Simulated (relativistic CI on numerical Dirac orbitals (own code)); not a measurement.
# What each ingredient does to the levels of Pa XXXIV

Base calculation: Dirac-Coulomb-Breit CI, KLI orbitals optimised for each configuration, model QED (radiative potential, 1s self-energy scaled to tabulated hydrogen-like ionisation energies), unscaled Slater integrals.

CI space (outside the closed core [Ar] 3d10): 4s2.4p6.4d10.4f12, 4s2.4p6.4d10.4f11.5s, 4s2.4p6.4d9.4f13, 4s2.4p6.4d10.4f10.5s2, 4s2.4p6.4d10.4f11.5p, 4s2.4p6.4d8.4f14, 4s2.4p6.4d10.4f10.5s.5p, 4s2.4p5.4d10.4f13, 4s2.4p6.4d10.4f11.5d, 4s2.4p6.4d10.4f10.5p2, 4s2.4p6.4d10.4f10.5s.5d, 4s2.4p6.4d9.4f12.5s, 4s2.4p6.4d9.4f11.5s2, 4s2.4p6.4d10.4f11.5f, 4s.4p6.4d10.4f13, 4s2.4p4.4d10.4f14, 4s2.4p6.4d10.4f11.6s, 4s2.4p6.4d9.4f12.5p, 4s2.4p6.4d8.4f13.5s, 4s2.4p6.4d10.4f11.5g, 4s2.4p6.4d10.4f11.6p, 4s2.4p6.4d10.4f11.6d, 4s2.4p5.4d9.4f14, 4s2.4p6.4d8.4f13.5d, 4s2.4p5.4d10.4f12.5s, 4s2.4p6.4d10.4f11.7s, 4p6.4d10.4f14, 4s.4p6.4d9.4f14, 4s2.4p4.4d10.4f13.5s, 4s.4p6.4d10.4f12.5s, 4s.4p5.4d10.4f14, 4s.4p5.4d10.4f13.5s, 4s.4p6.4d10.4f12.6s. Levels of other configurations are missing.

The lowest level and the first level of each name with at least 55 % of one term (blank where a level has no safe partner in the second run):

| Level | Base (cm⁻¹) | Shift (cm⁻¹) |
| --- | --- | --- |
| 4s2.4p6.4d10.4f12 3H_6 | 0 | 0 |
| 4s2.4p6.4d10.4f12 3F_4 | 12368 | +1 |
| 4s2.4p6.4d10.4f12 3H_5 | 82381 | 0 |
| 4s2.4p6.4d10.4f12 3F_3 | 100587 | +1 |
| 4s2.4p6.4d10.4f12 3P_0 | 122925 | +4 |
| 4s2.4p6.4d10.4f12 3P_2 | 139785 | +2 |
| 4s2.4p6.4d10.4f12 1I_6 | 154656 | +1 |
| 4s2.4p6.4d10.4f12 3P_1 | 167455 | +3 |
| 4s2.4p6.4d10.4f12 3H_4 | 176463 | 0 |
| 4s2.4p6.4d10.4f12 1S_0 | 314409 | +5 |
| 4s2.4p6.4d10.4f11.5s 5I°_8 | 1395831 | +11890 |
| 4s2.4p6.4d10.4f11.5s 3I°_7 | 1412665 | +11891 |
| 4s2.4p6.4d10.4f11.5s 5I°_7 | 1480798 | +11890 |
| 4s2.4p6.4d10.4f11.5s 3D°_3 | 1492005 | +11894 |

At this charge energies of transitions that change n are usually good to better than 1 %, and those within a shell (Δn = 0) to a few per cent. Terms inside the open d or f shell come out 10 to 20 % too wide with unscaled integrals.

**Question.** One thing was changed in a second run, which moved the levels as shown. Which?
A. Breit term removed
B. QED terms removed
C. P86 correlation estimate
D. configuration mixing switched off

**Answer.** C. P86 correlation estimate. A correlation estimate moves all levels of a configuration together before mixing; mixed levels move by a weighted share.

LS names give the leading component of a level, which can be under half, so a name can repeat, a term be missing and a line seem to break the LS rules.

Cost: of two timed runs behind this, the shorter took 18 s of wall time and the longer 22 s, on one thread (processor not recorded).
